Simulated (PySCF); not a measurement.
The aim was a calculation of C₂H₄, charge +1, doublet, geometry from GFN2-xTB (a state made from the parent by changing its charge; the spin is typed, not shown lowest) with CCSD/cc-pVDZ (PySCF).

Here is a job for PySCF.
```python
from pyscf import gto, scf, cc

mol = gto.Mole()
mol.atom = '''
    C    -0.65225698   -0.04060582    0.00295843
    C     0.65225698    0.04060582   -0.00295843
    H    -1.33013860    0.73875621    0.37284167
    H    -1.23155843   -0.89823292   -0.36122265
    H     1.33677212   -0.81125790    0.09455829
    H     1.22492491    0.97073461   -0.10617731
'''
mol.basis = 'cc-pvdz'
mol.charge = 1
mol.spin = 1
mol.verbose = 3
mol.build()

mf = scf.UHF(mol)
mf.kernel()

mycc = cc.CCSD(mf)
mycc.max_cycle = 3
mycc.kernel()
print('E(CCSD) = %.10f' % mycc.e_tot)
```

What the program printed (banner, timings and long lists left out):

```
converged SCF energy = -77.7045397433574  <S^2> = 0.76207923  2S+1 = 2.012043
UCCSD not converged
E(UCCSD) = -77.966040532135  E_corr = -0.2615007887776366
E(CCSD) = -77.9660405321
```

Question: Find the mistake and give the fix.

Answer: mycc.max_cycle is too small. The run doesn't converge: `UCCSD not converged`. Mend: leave the default.
```diff
 mycc = cc.CCSD(mf)
-mycc.max_cycle = 3
 mycc.kernel()
```
The mended run converges to -77.96664 Eh.
